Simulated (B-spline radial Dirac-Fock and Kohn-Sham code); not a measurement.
## How the settings move the core levels of Fr

ΔSCF core binding energies without Breit or QED terms, calculated with an atomic code on a B-spline grid. Keys: rel is the Hamiltonian (dirac, or spin-free x2c and nr, where L3 and M5 stand for the whole 2p and 3d shells), method is hf or an exchange,correlation pair (spin-unpolarised, also for the hole states), nuc the nuclear model, radius_factor scales its radius, rmax is the box in bohr, h the logarithmic mesh step, order the B-spline order, points the quadrature points per cell, c_factor scales the speed of light, and damp, ndamp, maxit and tol steer the iteration. The run stops when the commutator error falls below 10·tol·max(1, Z/10), or the numerical noise floor, and the energy has settled to about 1e-8 Ha; the virial ratio is −V/T.

Base input:

```json
{"items": [{"Z": 87, "q": 0, "cfg": [[1, 0, 2], [2, 0, 2], [2, 1, 6], [3, 0, 2], [3, 1, 6], [3, 2, 10], [4, 0, 2], [4, 1, 6], [4, 2, 10], [4, 3, 14], [5, 0, 2], [5, 1, 6], [5, 2, 10], [6, 0, 2], [6, 1, 6], [7, 0, 1]], "A": 223, "rrms": 5.6951, "do": "settings", "holes": ["K", "L3", "M5"],
  "settings": [{"rel": "dirac", "method": "hf", "nuc": "fermi", "radius_factor": 1.0, "rmax": 45.0, "h": 0.3, "order": 8, "points": 10, "c_factor": 1.0, "maxit": 60, "damp": 0.5, "ndamp": 3, "tol": 1e-08}]}]}
```

The ground state converged in 11 iterations, with total energy -24307.94850 Ha, virial ratio 1.84039 and highest orbital energy -3.61 eV. ΔSCF binding energies: K (1s) 101736.2 eV, L3 (2p3/2) 15079.6 eV, M5 (3d5/2) 3007.3 eV.

Changes from the base run:

```tsv
changed setting	Δ total energy (Ha)	Δ K (eV)	Δ L3 (eV)	Δ M5 (eV)	iterations
order = 7	+0.00038	0.00	0.00	0.00	11
rmax = 60.0; h = 0.18; order = 9	-0.00016	0.00	0.00	0.00	10
order = 9	-0.00011	0.00	0.00	0.00	11
rel = "x2c"	+49.34740	-121.83	+831.19	+55.08	10
method = "rpbe,pbe"	-11.07794	+73.60	-53.14	-24.46	10
radius_factor = 0.8; order = 9; damp = 0.8	-2.98751	+32.18	-0.19	-0.05	11
method = "rpbe,pbe"; rmax = 80.0; order = 7	-11.07756	+73.60	-53.14	-24.45	11
c_factor = 0.9	-582.65169	+3802.12	+15.98	-24.31	11
h = 0.4; c_factor = 0.9; damp = 0.8	?	?	?	?	?
damp = 0.8	0.00000	0.00	0.00	0.00	11
rmax = 80.0	0.00000	0.00	0.00	0.00	11
tol = 0.0001	0.00000	0.00	0.00	0.00	9
h = 0.4	+0.03015	+0.07	+0.07	+0.07	11
rmax = 60.0	0.00000	0.00	0.00	0.00	11
```

Question: What does the change h = 0.4; c_factor = 0.9; damp = 0.8 do?

Answer: The total energy moves by -582.62245 Ha and the binding energies by K +3802.19 eV, L3 +16.05 eV, M5 -24.25 eV; the run takes 11 iterations.
